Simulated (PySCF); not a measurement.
Another site gives an ion 67458.35 eV lower (`O[SiH2]Br`) at the level CAM-B3LYP-D3(BJ)/def2-TZVPD (PySCF).

Excitations are Tamm–Dancoff values on a coarser integration grid.

Cartesian coordinates (Å):
SMILES: CN[SiH2]O
```xyz
11

C      1.5269     0.3958     0.1438
N      0.3176    -0.0103     0.8337
Si    -1.0841    -0.6417     0.1027
O     -2.1607     0.4350    -0.5343
H      1.5810    -0.1083    -0.8221
H      1.5738     1.4734    -0.0415
H      2.4179     0.1103     0.7061
H      0.2572     0.3288     1.7805
H     -1.8608    -1.3332     1.1442
H     -0.6109    -1.5244    -0.9879
H     -1.9577     0.8746    -1.3615
```
Charge 0, spin multiplicity 1.

Problem. What S1 oscillator strength, S1–T1 gap (TDA), dipole moment, T1 excitation (TDA), S1 excitation (TDA), HOMO–LUMO gap, LUMO and total energy does CAM-B3LYP-D3(BJ)/def2-TZVPD (PySCF 2.14.0) give?

Solution. 
```yaml
S1 oscillator strength: 0.011
S1–T1 gap (TDA): 0.24 eV
dipole_moment: 1.99 D
T1 excitation (TDA): 5.77 eV
S1 excitation (TDA): 6.01 eV
HOMO–LUMO gap: 9.01 eV
LUMO: 0.58 eV
total_energy: -461.8785 Ha
```
